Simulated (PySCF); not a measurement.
A survey of 17O NMR shifts

PySCF 2.14 calculation with GIAO PBE0/pcSseg-1 shieldings and geometry: GFN2-xTB; one averaged value for each set of equivalent atoms, isolated molecule, a single conformation, relativity neglected.

Shieldings were converted by a linear fit to measured shifts: 17O (scatter 10.7 ppm rms, 12.2 ppm with the 3 outliers that the fit left out vs liquid water, solution or neat liquid). Occasional misses reach two or three times the rms, and more in compound classes unlike the fitted ones.

(1) Give the 17O shifts of `C#CC(=O)C(=C)C=C`, `O=CCC1=C[C@@H]1C(F)(F)F`, `C#CCC#CC(C)=O`, `FC1=C(C(F)F)CC=CO1`.

(2) Order these by 17O shift, lowest first.
A. C=C1C=C(C=O)C1=C
B. C#CC1=CCCC1=O
C. COc1ccpc(Cl)p1
D. C#CC(=O)C(=C)C=C

Answers

(1) 
| compound | environment | δ (ppm) |
| --- | --- | --- |
| C#CC(=O)C(=C)C=C | ketone oxygen | 591.7 |
| O=CCC1=C[C@@H]1C(F)(F)F | aldehyde oxygen | 600.7 |
| C#CCC#CC(C)=O | ketone oxygen | 599.6 |
| FC1=C(C(F)F)CC=CO1 | ether oxygen | 113.0 |

(2) C (116.5 ppm, ether oxygen), B (524.9 ppm, ketone oxygen), D (591.7 ppm, ketone oxygen), A (625.8 ppm, aldehyde oxygen).

Time and hardware: 8 timed runs behind this (PBE0/pcSseg-1 NMR shielding; inputs of 14 to 15 atoms) took 19 s to 1.7 min of wall time each (median 33 s), on one thread of various Arm Neoverse and Intel Xeon processors (where recorded). Some hosts were shared with other jobs.
